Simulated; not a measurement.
PBE against CCSD(T) for NbH4, multiplicity 2. Each level is taken at its own relaxed geometries (where no basis is named, def2-TZVP with def2 ECPs; no orbitals frozen; DFT functionals carry a dispersion term only where D3 is named).

The structure compared is the lowest at CCSD(T) among those that both levels reach and that pass the checks made (modes over 15 cm⁻¹, clear bonding, no singlet with degenerate open orbitals and, where defined, T1 under 0.022 for singlets or 0.03 for open shells and <S²> within 0.1 of the pure value). Its geometry at PBE:

```xyz
5

Nb     0.0018    -0.0890     0.0000
H      1.4532    -0.5741    -0.8835
H      0.0795     1.6704     0.1453
H     -1.4618    -0.5943    -0.8514
H     -0.0637    -0.8579     1.5896
```
Charge 0, spin multiplicity 2.

```csv
quantity,HF,PBE,MP2,CCSD(T)
mean Nb–H bond (Å),1.778,1.767,1.749,?
highest mode (cm⁻¹),1913,1814,1941,?
harmonic zero-point energy (kcal/mol),13.70,14.03,14.11,?
```

### Question
Estimate the withheld CCSD(T) values from the levels shown.

### Answer

- mean Nb–H bond (Å), CCSD(T): 1.762
- highest mode (cm⁻¹), CCSD(T): 1881
- harmonic zero-point energy (kcal/mol), CCSD(T): 13.48

PBE − CCSD(T): mean Nb–H bond (Å) +0.005; highest mode (cm⁻¹) -67; harmonic zero-point energy (kcal/mol) +0.55.

The ab initio and DFT runs are unrestricted. Only some starts were tried; other isomers or loose complexes may lie lower. Modes are matched by rank, not by symmetry. 

CCSD(T) is a level with limits of its own, so these are differences from it and not errors. Differences are taken before rounding.
Like structures have the same bonds, angles within 12° and torsions within 30°; open shells and d-metal species must also agree within 0.045 Å and 12 % in the top mode, and such a diatomic may not be both longer by over 0.015 Å and stiffer by over 3 % at one level, to screen out the grossest mismatches of electronic state.
Spin–orbit coupling is left out, which matters for heavy atoms. The multiplicity was held at 2; other spin states were not compared, and one may lie lower.
CCSD(T): Frozen orbitals beyond the core potentials: 0.
Bonds are judged by distance (1.2 times the sum of covalent radii, 1.32 for bridging hydrogen, 1.5 where pieces are held stiffly; atoms across a flat four-ring of two O, N, S or halogen bridges, and doubly bridged s-block atoms, are not joined).
